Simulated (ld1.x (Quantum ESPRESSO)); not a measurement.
**curium TM: all-electron and pseudo phase curves**

curium (Cm), norm-conserving Troullier–Martins (Kleinman–Bylander form), made with ld1.x (Quantum ESPRESSO) 7.5 (LDA (PZ), scalar-relativistic). Core [Xe] 4f14 5d10 6s2, reference 5f7 6p6 6d1 7s1 7p0 (charge +1). Waves: 7s (bound): rc 3.15 bohr; 6p (bound): rc 2.60 bohr; 6d (bound): rc 2.25 bohr; 5f (bound): rc 1.10 bohr. Local part: all-electron potential smoothed inside 2.75 bohr (lloc = -1). Core correction: a·sin(br)/r model core inside 0.95 bohr.

The phase is arctan(r·u′/u) with u = r·R(r), unwrapped; energies in Ry, scanned from -4 to 5 Ry. A pole is an energy at which the radial function vanishes at the test radius. The pseudo phase is shifted by a multiple of π to meet the all-electron one at the reference energy, and phase errors are pseudo minus all-electron; the curves can meet again beyond the range given. Levels narrower than the energy grid can be missing from the lists of poles.

Question: For each channel, where are the poles, and over which energies does the pseudopotential scatter like the atom?

Answer:

```csv
channel,radius (bohr),reference energy (Ry),"poles, all-electron","poles, pseudo",unbroken range about the reference energy with phases within 0.05 rad,phase error 1 Ry above the reference energy (rad)
s,3.42,-0.75,0.58,"-1.83, 0.54, 4.23",-1.7 to 1.6,-0.004
p,3.42,-2.40,"-2.33, 1.98","-2.33, 1.59",below -0.5,-0.003
d,3.42,-0.60,"-0.10, 4.14","-0.10, 3.72",below 1.2,-0.004
f,3.42,-0.99,"-0.96, 2.33","-0.96, 2.66",below 0.3,+0.017
```

Note: ghost state, extra bound levels that the all-electron valence spectrum of the same l lacks: s at -24.8 eV. A true bound ghost makes a file unfit for plane-wave use.

Phases in the p channel:

```csv
E (Ry),all-electron,pseudo
-4.00,1.398,1.398
-3.76,1.389,1.389
-3.52,1.379,1.379
-3.28,1.365,1.364
-3.04,1.344,1.344
-2.80,1.305,1.305
-2.56,1.141,1.140
-2.32,-1.596,-1.596
-2.08,-1.736,-1.737
-1.84,-1.783,-1.784
-1.60,-1.820,-1.822
-1.36,-1.859,-1.863
-1.12,-1.909,-1.916
-0.88,-1.980,-1.992
-0.64,-2.091,-2.119
-0.40,-2.297,-2.369
-0.16,-2.734,-2.935
0.08,-3.499,-3.759
0.32,-4.071,-4.221
0.56,-4.338,-4.430
0.80,-4.476,-4.541
1.04,-4.558,-4.612
1.28,-4.614,-4.662
1.52,-4.655,-4.702
1.76,-4.687,-4.736
2.00,-4.715,-4.768
2.24,-4.739,-4.801
2.48,-4.762,-4.837
2.72,-4.785,-4.883
2.96,-4.810,-4.947
3.20,-4.837,-5.052
3.44,-4.870,-5.271
3.68,-4.912,-5.897
3.92,-4.971,-6.963
4.16,-5.064,-7.411
4.40,-5.237,-7.580
4.64,-5.636,-7.666
4.88,-6.501,-7.719
```

The run behind this took 6.2 s (wall time) on one thread (processor not recorded).
